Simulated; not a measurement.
The gradient vanishes at this geometry of disilylmethane.

```xyz
11

Si     1.1777     1.0135    -0.5153
C     -0.0546    -0.4233    -0.6105
Si    -1.1425    -0.7405     0.9087
H      2.5783     0.5165    -0.6951
H      0.8988     2.0170    -1.5905
H      1.1074     1.7205     0.8017
H      0.5079    -1.3439    -0.8283
H     -0.7140    -0.2535    -1.4751
H     -2.5908    -0.6052     0.5547
H     -0.8485     0.2235     2.0148
H     -0.9198    -2.1243     1.4347
```
Charge 0, spin multiplicity 1.

Q: A frequency calculation with PBE/def2-TZVP, restricted as run follows. What does it show?

A: Saddle of order 2, 139i, 137i cm⁻¹. Harmonic wavenumbers (cm⁻¹): 139i, 137i, 194, 475, 532, 576, 594, 730, 743, 760, 890, 913, 917, 923, 923, 931, 998, 1028, 1359, 2153, 2158, 2158, 2161, 2162, 2167, 2994, 3043. The lowest imaginary mode moves mainly H5, H4, H11, H9, H6. Stepping along it and relaxing lowers the energy by 2.91 kcal/mol: the bonds are kept (that point against this one: another conformation, H–Si–C–Si torsions 59/60/180° against 0/1/120/121°), and the point group is then C2v (minimum).
